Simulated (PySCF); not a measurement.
PySCF input:

```python
from pyscf import gto, scf, dft

mol = gto.M(
    atom='''
    In   -0.00000000   -0.00000000   -1.45691039
    I     0.00000000    0.00000000    1.34695489
    ''',
    basis='def2-tzvpd',
    ecp='def2-tzvp',
    charge=0,
    spin=2,
    symmetry='C2v',
    verbose=4,
)

mf = dft.UKS(mol, xc='m062x').density_fit(auxbasis='def2-universal-jkfit')
mf.grids.level = 4
mf.conv_tol = 1e-9
mf.max_cycle = 100
mf.max_memory = 1500
mf.kernel()
if not mf.converged:
    mf = mf.newton()
    mf.kernel(mf.make_rdm1())
mf.analyze()
```

Problem. Which total energy does the run end on?

Solution. -487.67448 Eh (M06-2X/def2-TZVPD).
